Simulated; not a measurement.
`[CH3][In]([NH2])[TeH]` + CH₃OH → `C[O][In]([CH3])[NH2]` + H₂Te  (ligand exchange at the In–Te bond)

Program: an electronic-structure code. Geometries: PBE0-D4/def2-TZVP. ΔE: electronic, gas phase. CCSD(T)/CBS is the MP2 limit (def2-TZVPP, def2-QZVPP) plus CCSD(T) − MP2 in def2-TZVPP, frozen cores. This one scheme is used for every species. Functionals use def2-TZVPP. def2 core potentials past Kr. For In, Te outer-core shells are correlated without core-valence functions, which leaves a few kJ/mol of doubt a bond. One conformer a species, not always the lowest.

Question: Is it downhill or uphill in electronic energy at CCSD(T)/CBS, and by how much? (An estimate is asked.)

Answer: the program gave: Uphill: ΔE = +103.1 kJ/mol.

Question: What do these levels give: BLYP-D4, CAM-B3LYP-D4, ωB97X-V, revPBE, PBE0, LC-ωPBE, RPA@PBE/def2-TZVPP, HF/def2-SVP, CCSD(T)/def2-SVP, HF/def2-TZVPP, MP2/def2-TZVPP, HF/CBS(def2)? (Best estimate.)

Answer: Computed: BLYP-D4 89.5, CAM-B3LYP-D4 93.8, ωB97X-V 95.8, revPBE 100.2, PBE0 109.2, LC-ωPBE 97.6, RPA@PBE/def2-TZVPP 88.8, HF/def2-SVP 112.8, CCSD(T)/def2-SVP 97.6, HF/def2-TZVPP 110.5, MP2/def2-TZVPP 106.5, HF/CBS(def2) 108.9 kJ/mol.

Largest T1 diagnostic among the species: 0.015.

At CCSD(T), def2-SVP lies −5.5 kJ/mol from the extrapolated value and def2-TZVPP −5.9 kJ/mol. From r2SCAN to r2SCAN0 (25 % exact exchange), in def2-TZVPP and without D4, ΔE moves by +9.2 kJ/mol.

Wall times of runs on species here (3 to 13 atoms): BLYP-D4/def2-TZVPP single point (4 runs), 0.25 to 5.5 s each on 2 threads, plus one NVIDIA H100 GPU for one of the runs; PBE0-D4/def2-TZVP vibrational analysis (4 runs), 1.5 s to 2.6 min each on 2 threads, plus one NVIDIA H100 GPU for 2 of the runs. The processor was AMD EPYC 7R13 (where recorded). Some hosts and some GPUs were shared, and the program was a development build.
